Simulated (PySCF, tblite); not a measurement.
C5H8AsSi (doublet state).
SMILES: `C#C[C@@H]1CC[SiH2][As]1`

Jobs on this species (15 atoms, 85 electrons) with PySCF (density fitting) and tblite. Hardware of each: an AMD EPYC 7B13 with one thread, no GPU, on a shared host. Times come from a shared host and carry two figures at best.

| level and settings | work | basis functions | SCF cycles | wall time |
| --- | --- | --- | --- | --- |
| GFN2-xTB | Hessian by finite differences | – | – | – |
| UKS B3LYP, def2-TZVP with a decontracted core on As, pcH-1 on C H Si, non-relativistic, mean-field spin-orbit, GIAO | unrestricted SCF, g, hyperfine, density and orbital grids written | 326 | ? | ? |
| GFN2-xTB | L-BFGS relaxation | – | – | – |

Q: Fill in the missing figures.

A: 
- UKS B3LYP, def2-TZVP with a decontracted core on As, pcH-1 on C H Si, non-relativistic, mean-field spin-orbit, GIAO; unrestricted SCF, g, hyperfine, density and orbital grids written: 4.4 min, 14 SCF cycles
